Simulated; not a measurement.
Calculated with an electronic-structure code (gas phase, PBE0-D4/def2-TZVP geometries, no zero-point term in ΔE). CBS: MP2 limit from def2 TZ/QZ plus the TZ coupled-cluster correction, frozen cores. This one scheme is used for every species. Functionals use def2-TZVPP. B3LYP here is the variant with VWN-RPA as its local correlation; programs differ in this. Each species was taken in one conformer, which may not be the lowest.

Consider the alkene loss: `CC(C)(C)[CH2][AlH][Cl]` → `[CH3][AlH][Cl]` + `C=C(C)C`.

Question: Is it downhill or uphill in electronic energy at CCSD(T)/CBS, and by how much? (Best estimate.)

Answer: Computed: Uphill: ΔE = +19.9 kcal/mol.

Question: What do these levels give: PBE-D4, B3LYP-D4, ωB97X-V, PBE, revPBE, CAM-B3LYP, CCSD/def2-SVP, HF/def2-TZVPP, CCSD(T)/def2-TZVPP, MP2/def2-QZVPP, MP2/CBS(def2), CCSD/CBS(def2)? (Estimate.)

Answer: the program gave: PBE-D4 19.0, B3LYP-D4 15.7, ωB97X-V 21.5, PBE 14.7, revPBE 8.5, CAM-B3LYP 13.9, CCSD/def2-SVP 21.7, HF/def2-TZVPP 8.0, CCSD(T)/def2-TZVPP 19.9, MP2/def2-QZVPP 22.6, MP2/CBS(def2) 22.7, CCSD/CBS(def2) 18.8 kcal/mol.

Largest T1 diagnostic among the species: 0.010.

In def2-TZVPP, CCSD(T) changes the Hartree–Fock value by +11.9 kcal/mol (the triples alone add +1.1 kcal/mol) and MP2 changes it by +14.7 kcal/mol. From BLYP to BHLYP (50 % exact exchange), in def2-TZVPP and without D4, ΔE moves by +8.5 kcal/mol. The D4 term adds +6.8 kcal/mol with B3LYP and +3.8 kcal/mol with PBE0; it sums over pairs of atoms, weighted by their polarisabilities, and B3LYP, whose exchange is more repulsive, gets the larger term.

Wall-clock times of runs on species here (7 to 19 atoms): PBE-D4/def2-TZVPP single point (3 runs), 1.8 to 13 s each on 2 to 4 threads, plus one NVIDIA H100 GPU for one of the runs; PBE0-D4/def2-TZVP vibrational analysis (2 runs), 58 to 95 s each on 2 to 4 threads. The processor was Arm Neoverse V1 (where recorded). Some hosts and some GPUs were shared, so the times are rough. The program was a development build.
